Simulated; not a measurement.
CH₇AlB₂Si (`CB1[BH][AlH][SiH2]1`). The species carries charge 0 and has multiplicity 1.

Cartesian coordinates in Å:
```
C 1.897 -1.092 0.070
B 0.613 -0.302 0.405
B -0.421 0.564 1.160
Al -1.835 1.826 0.458
Si -0.971 0.111 -0.981
H 1.681 -2.047 -0.418
H 2.528 -1.271 0.944
H 2.485 -0.513 -0.652
H -1.315 0.026 1.795
H -2.922 2.919 0.787
H -1.579 -1.100 -1.599
H -0.161 0.879 -1.969
```

List the harmonic frequencies (cm⁻¹, unscaled) at PBE0-D4/def2-TZVP. (Best estimate.)

The program gave: 76, 96, 168, 246, 275, 329, 353, 393, 416, 436, 490, 507, 572, 587, 732, 841, 852, 907, 929, 1289, 1386, 1435, 1453, 1962, 2185, 2202, 2459, 3032, 3097, 3120.

Is this a minimum?

Yes, all 30 modes are real.

Give the ideal-gas thermochemistry at 298.15 K and 1 bar (rigid rotor, harmonic oscillator; point group C1, symmetry number 1).

Zero-point energy 196.3 kJ/mol; H(298) − E = 221.7 kJ/mol; entropy 370.6 J/(mol·K), of which translation 165.7, rotation 114.0, vibration 90.9; G(298) − E = 111.2 kJ/mol. Modes under 100 cm⁻¹ are hindered rotations or soft bends, so the harmonic entropy is rough.

Rotational constants (cm⁻¹)?

0.2161, 0.06302, 0.05142.

Wall-clock times of runs on this molecule (12 atoms): PBE0-D4/def2-TZVP relaxation, 51 s; PBE0-D4/def2-TZVP vibrational analysis, 2.5 min. They ran on 4 threads of AMD EPYC 7B13. The hosts were shared with other jobs. The program was a development build.
